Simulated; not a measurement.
The radon ion Rn51+, 35 electrons, occupied as [Ar] 3d10 4s2 4p5. Method: non-relativistic Kohn-Sham, LB94 model potential, spin-polarised, spherical densities, point nucleus; open shells are filled with parallel spins first (spin-orbit coupling, left out, can overturn this in heavy ions); relativity is left out, which matters for an element this heavy; computed with a radial shooting solver on a logarithmic mesh with Libxc functionals.

Unscreened Slater integrals over Kohn-Sham orbitals (cm^-1). They are taken over the spin-up orbitals.

integral,value
"F0(4p,4p)",565240
"F2(4p,4p)",294380
"F0(4p,4s)",560650
"G1(4p,4s)",375570
"F0(4p,3d)",717750
"F2(4p,3d)",206070
"G1(4p,3d)",66325
"G3(4p,3d)",67151
"F0(4s,4s)",556630
"F0(4s,3d)",704770
"G2(4s,3d)",62311
"F0(3d,3d)",1331200
"F2(3d,3d)",686720
"F4(3d,3d)",443810

Derived for the open shells (J is the average intra-shell exchange parameter used in DFT+U). 4p: J = F2/5 = 58880 cm^-1.

The run behind this took 0.16 s (wall time) on one thread (processor not recorded).
